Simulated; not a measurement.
Q: The mean radii <r> (bohr) of the occupied orbitals of an atom or ion are listed with their occupations. Calculated with a radial shooting solver on a logarithmic mesh with Libxc functionals: scalar-relativistic Kohn-Sham, exchange-only PBE, spin-polarised, spherical densities, point nucleus.

orbital  occ.      <r>
1s down     1  0.01216
1s up       1  0.01216
2s up       1  0.05104
2s down     1  0.05104
2p up       3  0.04873
2p down     3  0.04873
3s up       1   0.1320
3s down     1   0.1320
3p up       3   0.1382
3p down     3   0.1382
3d up       5   0.1262
3d down     5   0.1262
4s up       1   0.2837
4s down     1   0.2837
4p up       3   0.3093
4p down     3   0.3093
4d up       5   0.3197
4d down     5   0.3197
4f up       7   0.3101
4f down     7   0.3100
5s up       1   0.5773
5s down     1   0.5761
5p up       3   0.6546
5p down     3   0.6531
5d up       5   0.7549
5d down     5   0.7535
6s up       1    1.241
6s down     1    1.251
6p up       3    1.525
6p down     3    1.546
5f up       7    1.047
5f down     2    1.063

Name the element and its charge. Open shells, if any, are filled with parallel spins first.

A: Z = 99, einsteinium, charge +4: Es4+ in [Rn] 5f9. The 1s radius gives Z: for a bare nucleus <r> = (2 gamma + 1)/(2Z) with gamma = sqrt(1 - (Z/c)^2), 0.01203 bohr for Z = 99, and screening makes it slightly larger (0.01216 here). The occupations add up to 95, and the charge is Z minus that.

Timing: the run behind this needed 0.36 s of wall time on one thread of AMD EPYC 7R43. The host was shared, so the time is rough.
